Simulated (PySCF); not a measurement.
All values below come from PBE-D3(BJ)/def2-TZVP // BP86-D3(BJ)/def2-SVP (PySCF 2.14.0). Isolated molecules, 0 K electronic values unless said otherwise. One relaxed conformer stands for a flexible species; it need not be the lowest. 

Reference species: [Hf(OCH3)4] (neutral, multiplicity 1).

```json
{
 "LUMO": "-0.52 eV",
 "HOMO–LUMO gap": "5.49 eV"
}
```

Changed species: [Ta(=O)(OCH3)3] (M = Ta, oxo; the reference has M = Hf).

Task: What does the change do to the LUMO and HOMO–LUMO gap?

Result: the LUMO decreases by 0.27 eV, to -0.79 eV; the HOMO–LUMO gap rises by 0.36 eV, to 5.85 eV.
